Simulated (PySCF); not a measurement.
# How methods differ on the ionisation energy of At(2+)

At(2+) [Xe] 4f14 5d10 6s2 6p3 (4S) → At(3+) [Xe] 4f14 5d10 6s2 6p2 (3P), as a difference of total energies. Computed with PySCF 2.14 in x2c-TZVPPall with one added diffuse shell each of s, p, d, f type (12s8p7d4f, 99 functions), with scalar relativity by spin-free X2C-1e. Correlated levels: valence: [Xe] 4f14 5d10 frozen. The calculations carry no spin-orbit coupling.

| method | ionisation energy (eV) | difference from reference (eV) |
| --- | --- | --- |
| UHF | 28.267 | +1.687 |
| MP2 (valence) | 28.623 | +2.043 |
| SCS-MP2 (valence) | 28.513 | +1.933 |
| CCSD (valence) | 28.632 | +2.052 |
| CCSD(T) (valence) | 28.649 | +2.069 |

Reference: 26.58 ± 0.05 eV (semi-empirical (NIST evaluation); NIST Atomic Spectra Database, ionization energies).

Spin-orbit coupling is strong in these open shells (close to jj coupling). The scalar numbers leave it out and a first-order estimate fails, so it can dominate the gap to the real levels.

Errors of the correlated levels include the incompleteness of this basis and the frozen core.
